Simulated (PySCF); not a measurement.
C2H5Se, charge -1, singlet, geometry from GFN2-xTB (a state made from the parent by changing its charge), with bond 3-2 at 2.4 times its length; CASSCF(6,6)/6-31G (PySCF).

The PySCF input:
```python
from pyscf import gto, scf, mcscf
import numpy

mol = gto.Mole()
mol.atom = '''
    C    -2.049316   -0.449025    0.161664
    C    -0.642424   -1.000450    0.223639
    Se    2.612337    2.305361   -0.554734
    H    -2.237663   -0.014562   -0.818425
    H    -2.780258   -1.241745    0.346591
    H    -2.177574    0.332790    0.908070
    H    -0.490681   -1.773447   -0.532838
    H    -0.430091   -1.423206    1.208016
'''
mol.basis = '6-31g'
mol.charge = -1
mol.spin = 0
mol.verbose = 4
mol.build()

mf = scf.RHF(mol)
mf.kernel()
mc = mcscf.CASSCF(mf, 6, 6)
mc.fix_spin_(ss=0.0)
mc.kernel()
occ = numpy.linalg.eigvalsh(mc.fcisolver.make_rdm1(mc.ci, mc.ncas, mc.nelecas))[::-1]
ss = mc.fcisolver.spin_square(mc.ci, mc.ncas, mc.nelecas)[0]
print('natural occupations', occ.round(4), ' <S^2>', round(ss, 4))
```

Output, abridged:

```
PySCF version 2.14.0

[INPUT] verbose = 4
[INPUT] num. atoms = 8
[INPUT] num. electrons = 52
[INPUT] charge = -1
[INPUT] spin (= nelec alpha-beta = 2S) = 0
[INPUT] symmetry False subgroup None
[INPUT] Mole.unit = angstrom
[INPUT] Symbol           X                Y                Z      unit          X                Y                Z       unit  Magmom
[...]
nuclear repulsion = 96.0864610244862
number of shells = 31
number of NR pGTOs = 154
number of NR cGTOs = 55
basis = 6-31g
ecp = {}

******** <class 'pyscf.scf.hf.RHF'> ********
method = RHF
initial guess = minao
damping factor = 0
level_shift factor = 0
DIIS = <class 'pyscf.scf.diis.CDIIS'>
diis_start_cycle = 1
diis_space = 8
diis_damp = 0
SCF conv_tol = 1e-09
SCF conv_tol_grad = None
SCF max_cycles = 50
direct_scf = True
direct_scf_tol = 1e-13
Set gradient conv threshold to 3.16228e-05
Initial guess from minao.
init E= -2476.80220275535
[...]
cycle= 1 E= -2477.51560328728  delta_E= -0.713  |g|= 0.709  |ddm|= 2.11
[...]
cycle= 2 E= -2475.23679921045  delta_E= 2.28  |g|=  1.7  |ddm|= 15.6
[...]
cycle= 3 E= -2477.67941663047  delta_E= -2.44  |g|= 0.349  |ddm|= 15.5

WARN: HOMO 0.0464212166454005 == LUMO 0.0464666392188319

cycle= 4 E= -2477.64813583455  delta_E= 0.0313  |g|= 0.779  |ddm|= 2.13
[...]
cycle= 5 E= -2477.71024473098  delta_E= -0.0621  |g|= 0.638  |ddm|= 0.213
[...]
cycle= 6 E= -2477.78319784205  delta_E= -0.073  |g|= 0.459  |ddm|= 0.347
[...]
cycle= 7 E= -2477.86479174876  delta_E= -0.0816  |g|= 0.167  |ddm|= 0.673
[...]
cycle= 8 E= -2477.88629086286  delta_E= -0.0215  |g|= 0.0929  |ddm|= 0.344
[...]
cycle= 9 E= -2477.89720104363  delta_E= -0.0109  |g|= 0.0666  |ddm|= 0.504
[...]
cycle= 10 E= -2477.89595541008  delta_E= 0.00125  |g|= 0.106  |ddm|= 0.133
[...]
cycle= 11 E= -2477.89753759297  delta_E= -0.00158  |g|= 0.062  |ddm|= 0.124
[...]
cycle= 12 E= -2477.89802429772  delta_E= -0.000487  |g|= 0.0162  |ddm|= 0.132
[...]
cycle= 13 E= -2477.89826462288  delta_E= -0.00024  |g|= 0.0239  |ddm|= 0.0614
[...]
cycle= 14 E= -2477.89814092589  delta_E= 0.000124  |g|= 0.0235  |ddm|= 0.0132
[...]
cycle= 15 E= -2477.89172948034  delta_E= 0.00641  |g|= 0.0374  |ddm|= 0.601
[...]
cycle= 16 E= -2477.89195467052  delta_E= -0.000225  |g|= 0.0487  |ddm|= 0.061
[...]
cycle= 17 E= -2477.89176866107  delta_E= 0.000186  |g|= 0.0539  |ddm|= 0.0167
[...]
cycle= 18 E= -2477.89494575755  delta_E= -0.00318  |g|= 0.037  |ddm|= 0.272
[...]
cycle= 19 E= -2477.89152070624  delta_E= 0.00343  |g|= 0.0538  |ddm|= 0.293
[...]
cycle= 20 E= -2477.89109696509  delta_E= 0.000424  |g|= 0.0561  |ddm|= 0.0411
[...]
cycle= 21 E= -2477.89304389905  delta_E= -0.00195  |g|= 0.0448  |ddm|= 0.155
[...]
cycle= 22 E= -2477.89792193217  delta_E= -0.00488  |g|= 0.0265  |ddm|= 0.45
[...]
cycle= 23 E= -2477.89671211229  delta_E= 0.00121  |g|= 0.0205  |ddm|= 0.143
[...]
cycle= 24 E= -2477.88932004772  delta_E= 0.00739  |g|= 0.0806  |ddm|= 0.459
[...]
cycle= 25 E= -2477.89251098707  delta_E= -0.00319  |g|= 0.0494  |ddm|= 0.119
[...]
cycle= 26 E= -2477.89238645844  delta_E= 0.000125  |g|= 0.0501  |ddm|= 0.00977
[...]
cycle= 27 E= -2477.89135965248  delta_E= 0.00103  |g|= 0.0624  |ddm|= 0.0401
[...]
cycle= 28 E= -2477.88845304529  delta_E= 0.00291  |g|= 0.0834  |ddm|= 0.166
[...]
cycle= 29 E= -2477.88531732253  delta_E= 0.00314  |g|= 0.104  |ddm|= 0.103
[...]
cycle= 30 E= -2477.8865306818  delta_E= -0.00121  |g|= 0.0941  |ddm|= 0.0277
[...]
cycle= 31 E= -2477.89223757169  delta_E= -0.00571  |g|= 0.04  |ddm|= 0.21
[...]
cycle= 32 E= -2477.89541826541  delta_E= -0.00318  |g|= 0.0109  |ddm|= 0.296
[...]
cycle= 33 E= -2477.89557532854  delta_E= -0.000157  |g|= 0.011  |ddm|= 0.0182
[...]
cycle= 34 E= -2477.88966770629  delta_E= 0.00591  |g|= 0.0484  |ddm|= 0.609
[...]
cycle= 35 E= -2477.88984375978  delta_E= -0.000176  |g|= 0.0495  |ddm|= 0.0353
[...]
cycle= 36 E= -2477.88998527652  delta_E= -0.000142  |g|= 0.0479  |ddm|= 0.00812
[...]
cycle= 37 E= -2477.89004930258  delta_E= -6.4e-05  |g|= 0.0469  |ddm|= 0.012
[...]
[...]
SCF not converged.
CASCI E = -2478.02657383594  S^2 = 0.0000000
[...]
               |grad[o]|=0.00169  |grad[c]|=0.000999  |ddm|=0.000137  |maxRot[o]|=0.034
macro iter  33 ( 17 JK    4 micro), CASSCF E = -2478.06297134724  dE =  8.60075761e-06  S^2 = 0.0000000
               |grad[o]|=0.00167  |grad[c]|=0.00422  |ddm|=0.000276  |maxRot[o]|=0.0381
macro iter  34 ( 25 JK    4 micro), CASSCF E = -2478.06301313996  dE = -4.17927163e-05  S^2 = 0.0000000
               |grad[o]|=0.00151  |grad[c]|=0.000607  |ddm|=0.000147  |maxRot[o]|=0.0289
macro iter  35 ( 17 JK    4 micro), CASSCF E = -2478.06300279344  dE =  1.03465190e-05  S^2 = 0.0000000
               |grad[o]|=0.00152  |grad[c]|=0.00389  |ddm|=0.000326  |maxRot[o]|=0.0361
macro iter  36 ( 25 JK    4 micro), CASSCF E = -2478.06304055961  dE = -3.77661736e-05  S^2 = 0.0000000
               |grad[o]|=0.00141  |grad[c]|=0.000824  |ddm|=0.000132  |maxRot[o]|=0.0233
macro iter  37 ( 17 JK    4 micro), CASSCF E = -2478.06304074099  dE = -1.81371433e-07  S^2 = 0.0000000
               |grad[o]|=0.00142  |grad[c]|=0.00353  |ddm|=0.000246  |maxRot[o]|=0.0338
macro iter  38 (  7 JK    2 micro), CASSCF E = -2478.06312396619  dE = -8.32252076e-05  S^2 = 0.0000000
               |grad[o]|=0.00132  |grad[c]|=0.000717  |ddm|=0.000828  |maxRot[o]|=0.0383
macro iter  39 (  7 JK    2 micro), CASSCF E = -2478.06324111176  dE = -1.17145566e-04  S^2 = 0.0000000
               |grad[o]|=0.00151  |grad[c]|=0.0011  |ddm|=0.00141  |maxRot[o]|=0.0518
macro iter  40 (  7 JK    2 micro), CASSCF E = -2478.06339477462  dE = -1.53662859e-04  S^2 = 0.0000000
               |grad[o]|=0.00175  |grad[c]|=0.00184  |ddm|=0.00221  |maxRot[o]|=0.0602
macro iter  41 (  7 JK    2 micro), CASSCF E = -2478.06357837271  dE = -1.83598092e-04  S^2 = 0.0000000
               |grad[o]|=0.00204  |grad[c]|=0.00318  |ddm|=0.00315  |maxRot[o]|=0.0648
macro iter  42 (  7 JK    2 micro), CASSCF E = -2478.06377345358  dE = -1.95080873e-04  S^2 = 0.0000000
               |grad[o]|=0.0023  |grad[c]|=0.005  |ddm|=0.00414  |maxRot[o]|=0.0673
macro iter  43 (  7 JK    2 micro), CASSCF E = -2478.06394635293  dE = -1.72899342e-04  S^2 = 0.0000000
               |grad[o]|=0.00236  |grad[c]|=0.00709  |ddm|=0.00497  |maxRot[o]|=0.0686
macro iter  44 (  6 JK    2 micro), CASSCF E = -2478.06403057864  dE = -8.42257095e-05  S^2 = 0.0000000
               |grad[o]|=0.00192  |grad[c]|=0.00483  |ddm|=0.00291  |maxRot[o]|=0.0495
macro iter  45 ( 10 JK    3 micro), CASSCF E = -2478.06400023154  dE =  3.03470938e-05  S^2 = 0.0000000
               |grad[o]|=0.00109  |grad[c]|=0.00489  |ddm|=0.00182  |maxRot[o]|=0.0498
macro iter  46 ( 21 JK    4 micro), CASSCF E = -2478.06401454636  dE = -1.43148141e-05  S^2 = 0.0000000
               |grad[o]|=0.000886  |grad[c]|=0.00207  |ddm|=0.000666  |maxRot[o]|=0.0333
macro iter  47 (  7 JK    2 micro), CASSCF E = -2478.06406809019  dE = -5.35438362e-05  S^2 = 0.0000000
               |grad[o]|=0.000745  |grad[c]|=0.0027  |ddm|=0.000561  |maxRot[o]|=0.0382
macro iter  48 (  7 JK    2 micro), CASSCF E = -2478.06411133435  dE = -4.32441543e-05  S^2 = 0.0000000
               |grad[o]|=0.000513  |grad[c]|=0.00229  |ddm|=0.000586  |maxRot[o]|= 0.05
macro iter  49 ( 12 JK    3 micro), CASSCF E = -2478.06422223119  dE = -1.10896842e-04  S^2 = 0.0000000
               |grad[o]|=0.00173  |grad[c]|=0.000819  |ddm|=0.0404  |maxRot[o]|=0.129
macro iter  50 ( 12 JK    3 micro), CASSCF E = -2478.06440717822  dE = -1.84947028e-04  S^2 = 0.0000000
               |grad[o]|=0.00376  |grad[c]|=0.00105  |ddm|=0.0623  |maxRot[o]|=0.139
1-step CASSCF not converged,  50 macro (594 JK 140 micro) steps
CASSCF canonicalization
Density matrix diagonal elements [1.19488984 1.99495079 1.11118397 1.6836761  0.00981638 0.00548292]
CASSCF energy = -2478.06440717822
CASCI E = -2478.06440717822  E(CI) = -6.00037320457022  S^2 = 0.0000000
natural occupations [1.9969 1.99   1.1031 0.8954 0.0099 0.0048]  <S^2> 0.0
```

The run did not converge; its last values are not results.
